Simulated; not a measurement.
Th71+, configuration [Ar] 3d1.

Method: non-relativistic Kohn-Sham, LDA (Slater exchange, Perdew-Wang correlation), spin-unpolarised, spherical densities, point nucleus; relativity is left out, which matters for an element this heavy; computed with a radial shooting solver on a logarithmic mesh with Libxc functionals.

Energy parts (eV):
total: -504532.24
kinetic: 504476.94
electron-nucleus: -1053702.23
Hartree: 50016.54
exchange-correlation: -5323.49

Orbitals (lengths in bohr, moments of r in powers of bohr; <r^-3> diverges for s and p1/2; r(max) is where P^2 peaks):
orbital  occ.  eigenvalue (eV)   r(max)      <r^2>       <r^4>  <r^-3>
1s          2        -101656.1  0.01116  0.0003774   3.585e-07       -
2s          2        -22118.85  0.06018   0.005695  0.00005375       -
2p          6        -21629.17  0.04656   0.004177  0.00003319   26650
3s          2        -8961.184   0.1571    0.03081    0.001372       -
3p          6        -8763.143   0.1465    0.02769    0.001152    6960
3d          1        -8445.531   0.1127    0.02031   0.0006766    1280
4s          0        -4808.901   0.3072     0.1033     0.01454       -
4p          0        -4720.201   0.2990    0.09870     0.01350    2725

The highest occupied level is 3d at -8445.5 eV. Virial ratio -V/T = 2.00011. For comparison, the ionisation energy in NIST's Atomic Spectra Database is 8720 eV (theoretical). In exact Kohn-Sham theory the highest level is minus the ionisation energy, but local and semilocal functionals leave it too shallow, through self-interaction and a potential that decays too fast; potentials with the right tail come closer. Summed over all electrons, <r^2> = 0.2853 bohr^2, which gives a Langevin (diamagnetic) susceptibility term of -0.226 x 10^-6 cm^3/mol.

Beside tabulated values, note that spin-unpolarised runs miss the spin-polarisation part of the exchange energy of open shells.

Run time: the run behind this took 0.06 s of wall time on one thread (processor not recorded).
